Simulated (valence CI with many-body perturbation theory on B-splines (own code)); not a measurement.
# Which ion has this spectrum?

A relativistic CI+MBPT calculation for an atom or ion with 50 electrons gives these levels (cm⁻¹):

```csv
J,Parity,E,g
4,even,0,0.80
2,even,61352,0.85
0,even,201764,
5,even,368591,0.95
4,even,401844,0.94
1,even,419481,0.29
6,even,426289,0.96
7,even,431750,0.97
8,even,435418,0.98
3,even,435687,0.93
2,even,440462,0.79
3,even,449558,1.07
2,even,466741,1.25
5,even,489023,1.03
```

The energies are calculated, and their last digits are not significant.

Which is it?
A. Mc65+
B. Lv66+
C. Ts67+
D. Cn62+

A. Mc65+, ground level (4f5/2^4) J=4.

The calculation behind this needed 86 s of wall time on one thread of Intel Xeon at 2.3 GHz. The host was shared with other jobs, which can slow a run.
